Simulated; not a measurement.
The numbers below are computed, except where a source is named.
All-electron atom: Fr in [Rn] 7s1. Code: a radial shooting solver on a logarithmic mesh with Libxc functionals. Model: non-relativistic Kohn-Sham, PBE, spin-polarised, spherical densities, point nucleus; open shells are filled with parallel spins first (spin-orbit coupling, left out, can overturn this in heavy ions); relativity is left out, which matters for an element this heavy.

Normalised radial functions P(r) = r R(r), r in bohr:

| r | 6p up |
|---|---|
| 0.003581 | 0.0062 |
| 0.004236 | 0.0084 |
| 0.004971 | 0.0112 |
| 0.00588 | 0.0150 |
| 0.006956 | 0.0201 |
| 0.008162 | 0.0262 |
| 0.009656 | 0.0342 |
| 0.01142 | 0.0442 |
| 0.01351 | 0.0562 |
| 0.01586 | 0.0693 |
| 0.01876 | 0.0845 |
| 0.02219 | 0.1001 |
| 0.02604 | 0.1136 |
| 0.0308 | 0.1239 |
| 0.03644 | 0.1267 |
| 0.0431 | 0.1177 |
| 0.05058 | 0.0948 |
| 0.05983 | 0.0534 |
| 0.07078 | -0.0043 |
| 0.08306 | -0.0682 |
| 0.09825 | -0.1316 |
| 0.1162 | -0.1725 |
| 0.1375 | -0.1709 |
| 0.1613 | -0.1185 |
| 0.1909 | -0.0140 |
| 0.2258 | 0.1143 |
| 0.2649 | 0.2163 |
| 0.3134 | 0.2536 |
| 0.3708 | 0.1885 |
| 0.4386 | 0.0292 |
| 0.5147 | -0.1628 |
| 0.6088 | -0.3300 |
| 0.7202 | -0.3877 |
| 0.8452 | -0.3036 |
| 0.9998 | -0.0835 |
| 1.183 | 0.2087 |
| 1.399 | 0.4894 |
| 1.642 | 0.6814 |
| 1.942 | 0.7669 |
| 2.297 | 0.7320 |
| 2.696 | 0.6155 |
| 3.189 | 0.4531 |
| 3.773 | 0.2947 |
| 4.463 | 0.1689 |
| 5.237 | 0.0884 |
| 6.195 | 0.0389 |
| 7.329 | 0.0142 |
| 8.6 | 0.0045 |
| 10.17 | 0.0010 |
| 12.03 | 0.0002 |
| 14.24 | 0.0000 |
| 16.71 | 0.0000 |
| 19.76 | 0.0000 |

6p up: eigenvalue -12.589 eV, 4 radial nodes at r = 0.0700, 0.195, 0.450, 1.05 bohr, <r> = 2.31 bohr, 90 % of the charge inside 3.38 bohr.

Time and hardware: the run behind this took 0.27 s of wall time on one thread (processor not recorded).
